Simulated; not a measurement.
Consider the formal exchange of groups at the Si–N bond: `BC[SiH](N)F` + CH₄ → `BC[SiH](C)F` + NH₃.

Gas-phase electronic energies from the program, PBE0-D4/def2-TZVP geometries. CCSD(T)/CBS adds triple-zeta CCSD(T) − MP2 to the extrapolated MP2 energy (def2 sets, frozen cores). This one scheme is used for every species. Functionals use def2-TZVPP. One conformer a species, not always the lowest.

(1) Is it downhill or uphill in electronic energy at CCSD(T)/CBS, and by how much? (An estimate is asked.)

(2) What do these levels give: ωB97M-V, PBE, HF/def2-TZVPP, MP2/def2-QZVPP, SCS-MP2/def2-QZVPP, HF/CBS(def2)? (Estimate.)

Largest T1 diagnostic among the species: 0.011.

## Answers

(1) The program gave: Uphill: ΔE = +68.0 kJ/mol.

(2) The calculation gave: ωB97M-V 69.4, PBE 63.7, HF/def2-TZVPP 78.9, MP2/def2-QZVPP 70.1, SCS-MP2/def2-QZVPP 71.4, HF/CBS(def2) 79.1 kJ/mol.

In def2-TZVPP, CCSD(T) changes the Hartree–Fock value by −10.4 kJ/mol (the triples alone add −1.1 kJ/mol) and MP2 changes it by −8.6 kJ/mol.

Wall times of runs on species here: MP2/def2-QZVPP single point (2 runs), 13 to 41 s each. They ran on 4 threads of Arm Neoverse V1 or Intel Xeon 6975P-C. Shared hosts; development build.
